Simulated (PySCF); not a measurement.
# Th⁸⁰⁺ (thorium, charge +80): Hartree-Fock from Schrödinger to Dirac-Coulomb-Breit

Occupied: 1s1/2, 2s1/2, 2p1/2, 2p3/2. Hartree-Fock calculated with PySCF 2.14 in an even-tempered Gaussian basis (15 s from 24 bohr⁻², ratio 2.7; 13 p from 29 bohr⁻², ratio 2.7), Gaussian nucleus throughout. NR is non-relativistic, sf-X2C the spin-free one-electron X2C Hamiltonian, X2C adds the bare one-electron spin-orbit term, X2C-SNSO screens it by Boettger's factors, DC is four-component Dirac-Coulomb, and the Gaunt and Breit terms are added at first order (total energies over the DC spinors, levels after relaxing the spinors in that mean field). QED terms are absent. Levels marked empty are virtual spinors of this ion.

```tsv
Hamiltonian	E (hartree)
NR	-15424.6135
sf-X2C	-17190.0862
X2C	-17249.2870
X2C-SNSO	-17246.3438
DC	-17258.0687
DC+Gaunt	-17230.6008
DC+Breit	-17232.9010
```

| level (eV) | NR | sf-X2C | X2C | X2C-SNSO | DC | DC+Gaunt | DC+Breit |
| --- | --- | --- | --- | --- | --- | --- | --- |
| 1s1/2 | -104421.5 | -118539.4 | -118486.0 | -118488.7 | -118664.1 | -118208.4 | -118237.6 |
| 2s1/2 | -24134.8 | -28311.8 | -28298.4 | -28299.1 | -28327.9 | -28274.5 | -28278.5 |
| 2p1/2 | -23664.1 | -25033.1 | -27719.3 | -27641.5 | -27668.8 | -27575.6 | -27583.9 |
| 2p3/2 | -23664.1 | -25033.1 | -24078.8 | -24098.4 | -24116.0 | -24059.3 | -24067.8 |
| 3s1/2 (empty) | -10175.3 | -11525.7 | -11523.2 | -11523.4 | -11530.4 | -11515.8 | -11517.7 |
| 3p1/2 (empty) | -10023.9 | -10591.0 | -11324.8 | -11304.0 | -11311.3 | -11286.9 | -11290.0 |
| 3p3/2 (empty) | -10023.9 | -10591.0 | -10322.8 | -10328.3 | -10332.1 | -10317.1 | -10320.2 |

Q: How large are the two-electron picture-change error of X2C and the Breit correction in the total energy?

A: X2C-1e lies 8.7817 hartree above Dirac-Coulomb; Gaunt adds 27.4679 and the full Breit term 25.1677 hartree.

```json
{"interval (eV)": "2p3/2 − 2p1/2", "X2C": "3641", "X2C-SNSO": "3543", "DC": "3553", "DC+Gaunt": "3516", "DC+Breit": "3516"}
{"interval (eV)": "3p3/2 − 3p1/2", "X2C": "1002", "X2C-SNSO": "975.6", "DC": "979.2", "DC+Gaunt": "969.8", "DC+Breit": "969.8"}
```

Weight of the small component: 1s1/2 0.121, 2s1/2 0.0291, 2p1/2 0.0291, 2p3/2 0.0251, 3s1/2 0.0117, 3p1/2 0.0115, 3p3/2 0.0105.

Koopmans' value for the highest occupied level at DC+Breit: 24067.8 eV, against an ionisation energy of 24060 ± 150 eV (theoretical estimate listed by NIST; NIST Atomic Spectra Database, ionization energies); the former lacks relaxation, correlation, QED and recoil.

The whole ladder took 64 s of wall time on 1 thread of Neoverse-V1 (shared host), launched as `OMP_NUM_THREADS=1 python relrun2.py TASK.json OUT` (a driver that calls PySCF for each Hamiltonian).
